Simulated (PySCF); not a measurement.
Isomers of C4H6NPSi, one GFN2-xTB conformer each. Single-point energies are computed at PBE0/pcSseg-1 (PySCF, gas phase, no added dispersion term), electronic only.

```csv
SMILES,GFN2-xTB relative energy (kJ/mol)
[SiH3]c1cpccn1,0.6
[SiH3]c1cncpc1,0.0
```

What does PBE0/pcSseg-1 give for the same structures?

```tsv
SMILES	PBE0/pcSseg-1 E (Eh)	PBE0/pcSseg-1 (kJ/mol)	GFN2-xTB (kJ/mol)	point group
[SiH3]c1cpccn1	-841.04836	0.0	0.6	Cs
[SiH3]c1cncpc1	-841.04604	6.1	0.0	–
```

GFN2-xTB puts [SiH3]c1cncpc1 lowest instead. Neighbours about 10 kJ/mol apart or less ([SiH3]c1cpccn1 and [SiH3]c1cncpc1) can change places with a better method, another conformer or zero-point energy.

Which frontier levels, dipoles and rotational constants go with these structures?

```tsv
SMILES	HOMO (eV, PBE0/pcSseg-1)	LUMO (eV)	dipole (D)	A, B, C (MHz)
[SiH3]c1cpccn1	-7.25	-2.21	0.84	4079, 1236, 959.1
[SiH3]c1cncpc1	-7.13	-1.97	1.61	3961, 1232, 949.9
```

As an exercise, what shares would exp(−E/RT) give at 298.15 K from these electronic energies alone (no entropy, no degeneracies)?

RT = 2.479 kJ/mol: [SiH3]c1cpccn1 92.1 %, [SiH3]c1cncpc1 7.9 %.

Cost: of two timed runs behind this (PBE0/pcSseg-1 NMR shielding; inputs of 13 atoms), the shorter needed 25 s of wall time and the longer 53 s, on one thread of Arm Neoverse V1 (where recorded). Some hosts were shared with other jobs, which can slow a run.
